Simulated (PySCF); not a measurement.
Ga(Br)2(OH) (Br2GaHO), SMILES [OH][Ga]([Br])[Br]. Atoms are numbered in the order given.

```xyz
5

Ga     0.5588     0.0066     0.0000
Br    -0.5640    -1.9701     0.0000
Br    -0.5406     1.9792     0.0000
O      2.3258     0.0392     0.0000
H      2.7293    -0.8365     0.0000
```
Charge 0, spin multiplicity 1.

Geometry: PBE0-D3(BJ)/def2-SVP. The structure was generated by enumeration; whether it is a known compound was not checked. The values are those of a single conformer.

Computed with M06-2X/def2-TZVP run with PySCF.

ESP charges are fitted to the potential on shells at 1.4 to 2.0 van der Waals radii. Atomic charges (e):

```csv
atom,meta-Löwdin,IAO,Mulliken,ESP fit
Ga1,0.86,(withheld),0.74,0.63
Br2,-0.26,(withheld),-0.25,-0.21
Br3,-0.23,(withheld),-0.24,-0.17
O4,-0.72,(withheld),-0.57,-0.62
H5,0.35,(withheld),0.33,0.37
```

Problem. Complete the blanks. (The exact figures need the calculation; the answer reports its results.)

Solution. 
- Ga1, IAO: 0.88
- Br2, IAO: -0.25
- Br3, IAO: -0.22
- O4, IAO: -0.77
- H5, IAO: 0.37
